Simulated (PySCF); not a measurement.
Simulated outer-valence photoelectron spectrum of `CB(P)Cl`. Theory: EOM-IP-CCSD/aug-cc-pVDZ in PySCF, restricted Hartree–Fock reference, frozen core, non-relativistic, gas phase, PBE0-D3(BJ)/def2-SVP geometry.

Each root has a Gaussian of 0.6 eV full width with its one-hole share as area; cross sections and vibrations are left out, and the highest printed point is 100.

```csv
ionisation energy (eV),intensity
8.8,0
9.0,3
9.2,14
9.4,36
9.6,48
9.8,34
10.0,13
10.2,3
10.4,5
10.6,18
10.8,39
11.0,47
11.2,30
11.4,11
11.6,5
11.8,16
12.0,41
12.2,71
12.4,93
12.6,100
12.8,78
13.0,38
13.2,11
13.4,4
13.6,11
13.8,31
14.0,54
14.2,65
14.4,71
14.6,76
14.8,69
15.0,47
15.2,20
15.4,5
15.6,1
```

Task: Where are the maxima, and how many lines lie under the curve?

Result: 4 maxima, at 9.6, 11.0, 12.6 and 14.6 eV, from 8 lines. At this width some lines have no maximum of their own.

Task: List the lines with their holes.

Result: 
```json
{"E (eV)": "9.59", "leading hole (HF orbital)": "HOMO", "area": "0.95", "Koopmans (eV)": "9.99"}
{"E (eV)": "10.96", "leading hole (HF orbital)": "HOMO-1", "area": "0.95", "Koopmans (eV)": "11.80"}
{"E (eV)": "12.19", "leading hole (HF orbital)": "HOMO-2", "area": "0.95", "Koopmans (eV)": "13.04"}
{"E (eV)": "12.55", "leading hole (HF orbital)": "HOMO-3", "area": "0.95", "Koopmans (eV)": "13.42"}
{"E (eV)": "12.74", "leading hole (HF orbital)": "HOMO-4", "area": "0.95", "Koopmans (eV)": "13.72"}
{"E (eV)": "14.04", "leading hole (HF orbital)": "HOMO-5", "area": "0.94", "Koopmans (eV)": "15.07"}
{"E (eV)": "14.49", "leading hole (HF orbital)": "HOMO-6", "area": "0.95", "Koopmans (eV)": "15.42"}
{"E (eV)": "14.86", "leading hole (HF orbital)": "HOMO-7", "area": "0.95", "Koopmans (eV)": "15.92"}
```

The widest gap, 1.37 eV, lies between 9.59 and 10.96 eV. Only orbitals with −ε under 21 eV, eight at most, were ionised, so the high end of the curve may lack lines.

The run took 94 s wall on x86-64 server, one thread, shared host.

Shape of the structure used: `[CH3:1][B:2]([PH2:3])[Cl:4]`: H–P3–B2–C1 144°, H–P3–B2–C1 44°.

One conformer stands for the species.
